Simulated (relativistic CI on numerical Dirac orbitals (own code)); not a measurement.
Method of calculation: Dirac-Coulomb-Breit CI, orbitals from a KLI potential per configuration, QED by a radiative potential, unscaled Slater integrals (own radial code, finite nucleus).

The strongest absorption lines from the ground level of an ion, among the configurations computed and to levels below about 1060 eV (vacuum wavelength in nm, gf): 1.1681 (0.62), 1.1720 (0.65), 1.1791 (0.39), 2.8343 (5.2), 2.8605 (9.1), 2.8618 (6.4), 3.5249 (0.76), 3.5313 (0.95).

Q: Which ion is it?
A. Ac XLV
B. Bk LI
C. Bk LV
D. Bk LIII

A: D. Bk LIII has 45 electrons and the ground level 4s2.4p6.4d9 2D_5/2; the strongest line goes to 4s2.4p6.4d8.4f 2F°_7/2. The pattern of lines fixes the number of electrons, and along that sequence the line energies rise steadily with the charge (about as its square where n changes within one kind of shell, about linearly where n is kept but much faster in heavy ions where fine structure, which grows about as Z⁴, sets the gap, and irregularly where shells cross), which fixes Z. Configurations outside the model, such as inner-shell arrays, can give stronger lines. At this charge energies of transitions that change n are usually good to better than 1 %, and those within a shell (Δn = 0) to a few per cent.

LS names give the leading component of a level, which can be under half, so a name can repeat, a term be missing and a line seem to break the LS rules.

The run behind this took 0.8 s (wall time) on one thread of Arm Neoverse V1. The host was shared with other jobs.
